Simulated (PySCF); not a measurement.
**A survey of ¹⁷O NMR shifts**

Theoretical values (PySCF): structure optimised with GFN2-xTB, GIAO PBE0/pcSseg-1 shieldings. One conformer, fast rotation and ring inversion assumed for equivalent nuclei, no relativistic terms, no solvent.

Shieldings were converted by a linear fit to measured shifts: ¹⁷O: δ = 266.70 − 0.911σ (rms 10.7 ppm, 155 shifts, 12.2 ppm with the 3 outliers that the fit left out vs liquid water, solution or neat liquid). Occasional misses reach two or three times the rms, and more in compound classes unlike the fitted ones.

**Question.** Give the ¹⁷O shifts of `CC(C)(C=O)[SiH2][SiH2]C(=O)O`, `CC1(C(=O)F)CCCC1`.

**Answer.** 
| compound | environment | δ (ppm) |
| --- | --- | --- |
| [CH3:1][C:2]([CH3:3])([CH:4]=[O:5])[SiH2:6][SiH2:7][C:8](=[O:9])[OH:10] | O5: aldehyde oxygen | 558.9 |
| [CH3:1][C:2]([CH3:3])([CH:4]=[O:5])[SiH2:6][SiH2:7][C:8](=[O:9])[OH:10] | O9: carbonyl oxygen | 415.9 |
| [CH3:1][C:2]([CH3:3])([CH:4]=[O:5])[SiH2:6][SiH2:7][C:8](=[O:9])[OH:10] | O10: acid hydroxyl oxygen | 178.5 |
| CC1(C(=O)F)CCCC1 | carbonyl oxygen | 359.6 |

**Question.** Order these by ¹⁷O shift, lowest first.
A. CCC(=CC(=O)F)CC
B. C#CC(=C)C(C)=O
C. CC#C[C@@H]1C[C@@H]([S@@](C)=O)S1

**Answer.** C (31.7 ppm, S=O oxygen), A (352.1 ppm, carbonyl oxygen), B (538.1 ppm, ketone oxygen).

In solution the two oxygens of a carboxylic acid give one averaged line by proton exchange, and hydrogen bonding shields acid and N–H amide carbonyl oxygens by tens of ppm; neither is in these numbers.

Timing: 5 timed runs behind this (PBE0/pcSseg-1 NMR shielding; inputs of 13 to 22 atoms) needed 56 s to 3.2 min of wall time each (median 95 s), on one thread of various Intel Xeon processors (where recorded). Some hosts were shared with other jobs.
